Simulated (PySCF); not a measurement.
Spin states and ions at one geometry of Tl(CH3)2(OH)

PySCF 2.14.0, RKS TPSS, Tl def2-SVP with ECP60, C def2-SVP, H def2-SVP, O def2-SVP; non-relativistic Hamiltonian with scalar-relativistic core potentials where named; density fitting; no spin-orbit coupling; singlets restricted, open shells unrestricted. The geometry is relaxed for charge 0, singlet, vacuum:

```xyz
11

Tl    0.0728    0.0723    0.0419
C     2.2211   -0.4555   -0.0077
H     2.4380   -0.8181   -1.0247
H     2.8505    0.4123    0.2384
H     2.3565   -1.2686    0.7212
C    -1.5251    1.6193    0.0557
H    -1.7700    1.8596   -0.9923
H    -2.4075    1.2052    0.5681
H    -1.1596    2.5192    0.5748
O    -0.7874   -1.8950    0.0973
H    -1.7611   -1.8328    0.1297
```

Energies count from the relaxed state; an electron taken off or put on is at rest in vacuum. Charges and spins are Mulliken's.

| state | energy (eV) | spin squared | charge on Tl1 (e) | spin on Tl1 (e) | dipole about the centre of mass (D) |
| --- | --- | --- | --- | --- | --- |
| charge 0, singlet, vacuum | 0.00 | 0.00 | 0.37 | 0.00 | 2.81 |
| charge 0, triplet, vacuum | 4.29 | 2.01 | 0.17 | 0.49 | 2.63 |
| charge -1, doublet, vacuum | 0.98 | 0.75 | -0.36 | 1.00 | 2.40 |

**Question.** What does the state charge +1, doublet, vacuum give?

**Answer.** energy (eV) 8.75, spin squared 0.76, charge on Tl1 (e) 0.57, spin on Tl1 (e) 0.05, dipole about the centre of mass (D) 2.31.

With an electron taken off (doublet) the charges change, summed by element, by Tl +0.19 e, C +0.11 e, H +0.47 e, O +0.23 e. The vertical ionisation energy is 8.75 eV, against −ε(HOMO) = 5.40 eV of the relaxed state. The level lies 3.3 eV too high, as is usual for semilocal functionals and global hybrids, which keep a self-interaction error.

With an electron put on (doublet) the charges change, summed by element, by Tl -0.73 e, C +0.07 e, H -0.29 e, O -0.04 e. The vertical electron affinity is -0.98 eV, against −ε(LUMO) = 1.23 eV of the relaxed state. The basis has no diffuse functions, which an added electron needs. The added electron's level lies above zero.

Open shells may have lower solutions than those found. Hard to converge, so the more doubtful: charge 0, triplet, vacuum; charge +1, doublet, vacuum.

No frequency check is given that shows the relaxed geometry to be a minimum.

Timing: 5 timed runs behind this (inputs of 11 atoms) needed 11 s to 2.4 min of wall time each (median 2.1 min), on 2 threads of Intel Xeon Platinum 8375C (Ice Lake). The hosts were shared with other jobs, which can slow a run.
